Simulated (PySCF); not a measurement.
A geometry optimisation on [W(PH2)(CO)5]- (`[O+]#[C-]->[W-]([PH2])(<-[C-]#[O+])(<-[C-]#[O+])(<-[C-]#[O+])<-[C-]#[O+]`).

Computed with PBE0-D3(BJ)/def2-SVP geometry optimisation, gas phase, def2 core potentials past Kr (PySCF 2.14.0). Start geometry: GFN2-xTB. The input is one job of a driver script: a line of settings, then coordinates in Å.

Input:
```
{"job": {"xc": "PBE0", "basis": "def2-SVP", "d3": "d3bj", "grid": 1, "maxiter": 30, "shake": 0.03, "kind": "geom"}, "charge": -1, "multiplicity": 1}
W      0.064770    -0.238130    -0.330020
P     -0.032180     0.003120     2.246900
H      0.901810     0.954540     2.483550
H     -0.905920     0.958870     2.483500
C      0.008170    -0.227200    -2.346650
O      0.011410    -0.223900    -3.479430
C      2.017790    -0.165770    -0.216010
O      3.177150    -0.135030    -0.081170
C     -1.989260    -0.140670    -0.184680
O     -3.135480    -0.148760    -0.075890
C     -0.022460     1.804770    -0.032580
O      0.020180     2.925250     0.274790
C     -0.084910    -2.118120    -0.376520
O     -0.050510    -3.292800    -0.322550
```

Output:
```
step   0  E = -975.18818083  max force = 0.101599
step   1  E = -975.21613877  max force = 0.043574
step   2  E = -975.22443170  max force = 0.009067
step   3  E = -975.22509357  max force = 0.003298
step   4  E = -975.22526090  max force = 0.001384
step   5  E = -975.22527976  max force = 0.000504
step   6  E = -975.22528797  max force = 0.000361
optimisation converged
```

Energies in Eh; «max force» is the largest Cartesian gradient component in Eh/bohr.

Problem. Give the first gradient maximum in eV/Å.

Solution. With 1 Eh/bohr = 51.422 eV/Å, 5.224 eV/Å.

Main results: final energy -975.22529 Eh after 6 steps.

Problem. Where do the atoms end?

Solution. 0.143 Å rms from the input after alignment:
```
atom  x, y, z in Å
W1     0.0015   -0.1514   -0.3435
P2    -0.0119   -0.1245    2.3347
H3     1.0310    0.8356    2.5689
H4    -1.0279    0.8666    2.5587
C5     0.0093   -0.1288   -2.3372
O6     0.0115   -0.0977   -3.4996
C7     2.0472   -0.1641   -0.2116
O8     3.1955   -0.1681   -0.1012
C9    -2.0444   -0.1434   -0.2305
O10   -3.1938   -0.1379   -0.1323
C11    0.0063    1.8897   -0.1419
O12    0.0038    3.0305    0.0238
C13   -0.0164   -2.1996   -0.2576
O14   -0.0313   -3.3507   -0.1875
```

The run took 3.7 min on an Arm Neoverse V1 with one thread, no GPU, shared host, and the process peaked at 0.96 GiB of memory.
Labels such as C1 count atoms from 1, the log's own numbers from 0.
